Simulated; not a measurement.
Input:

```yaml
crystal:
  periodic: [false, false, false]
  atoms:
    - { symbol: Al, position_ang: [0.0, 0.0, 0.0] }
    - { symbol: Cl, position_ang: [0.0, 0.0, 2.58] }
    - { symbol: O, position_ang: [1.5415, 0.0, -0.89] }
    - { symbol: H, position_ang: [1.8414, -0.9519, -1.0449] }
    - { symbol: O, position_ang: [-1.5415, 0.0, -0.89] }
    - { symbol: H, position_ang: [-2.0512, -0.8467, -0.6815] }
    - { symbol: H, position_ang: [0.0834, 1.7631, 0.5865] }
    - { symbol: H, position_ang: [0.071, 1.502, 1.5585] }
basis:
  gaussian: { orbitals: "6-31G*" }
hamiltonian:
  xc: r2scan
  dispersion: d4
relax:
  f_tol: 0.15
  max_steps: 25
  restrain:
    - { distance: [0, 6], at: 1.56, k: 30.0 }
    - { distance: [7, 1], at: 1.37, k: 30.0 }
    - { distance: [0, 1], at: 3.43, k: 30.0 }
    - { distance: [7, 6], at: 1.86, k: 30.0 }
```

Run as:

```bash
$ dft run input.yaml --threads 2 --pin off --max-ram 3072MiB --backend cpu --events-out ev --progress --plain --runs-dir out
```

Hardware: 2 threads of Intel(R) Xeon(R) 6975P-C (Granite Rapids), on a shared host.

Task: Roughly how long does this run take, and how much memory?

Result: 12 s, with a peak of 0.17 GiB, for 8 ionic steps.
